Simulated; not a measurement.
Species: GeO3, net charge 0, singlet state. 
Structure (B3LYP-D3(BJ)/def2-TZVP minimum search):
SMILES: [O]1[Ge](=[O])[O]1
```xyz
4

Ge     0.0017    -0.2139     0.0003
O      0.0146    -1.8403     0.0022
O      0.8015     1.3544     0.0182
O     -0.8229     1.3415    -0.0215
```
Charge 0, spin multiplicity 1.

Property: vertical ionisation energy (to the doublet state of charge +1; each state is the SCF solution reached for its spin; the UHF <S^2> is 1.24 for the doublet (pure: 0.75); for the doublet T1 is 0.085; for the singlet the Hartree-Fock reference is unstable and T1 is 0.024), in eV. Cores are frozen in the correlated levels unless marked. UHF or UKS for open shells. Spin-orbit coupling is left out. The frozen core is the preceding noble-gas configuration, with the filled d and f shells of earlier blocks. Non-relativistic. 

| level | program | vertical ionisation energy (eV) |
|---|---|---|
| SVWN5/def2-TZVPD | unnamed code | 11.42 |
| PBE/def2-TZVPD | unnamed code | 11.12 |
| r2SCAN/def2-TZVPD | unnamed code | 11.33 |
| B3LYP/def2-TZVPD | unnamed code | (withheld) |
| PBE0/def2-TZVPD | unnamed code | 11.65 |
| BHLYP/def2-TZVPD | unnamed code | 11.83 |
| CAM-B3LYP/def2-TZVPD | unnamed code | (withheld) |
| wB97M-V/def2-TZVPD | unnamed code | (withheld) |
| wB97X-V/def2-TZVPD | unnamed code | (withheld) |
| B2PLYP/def2-TZVPD | unnamed code | 11.83 |
| SCS-MP2/aug-cc-pVDZ | unnamed code | 13.27 |
| CCSD/aug-cc-pVDZ | unnamed code | 11.54 |

**Question.** What belongs in the gaps?

**Answer.** 
- B3LYP/def2-TZVPD, vertical ionisation energy (eV): 11.67
- CAM-B3LYP/def2-TZVPD, vertical ionisation energy (eV): 11.85
- wB97M-V/def2-TZVPD, vertical ionisation energy (eV): 11.78
- wB97X-V/def2-TZVPD, vertical ionisation energy (eV): 11.77
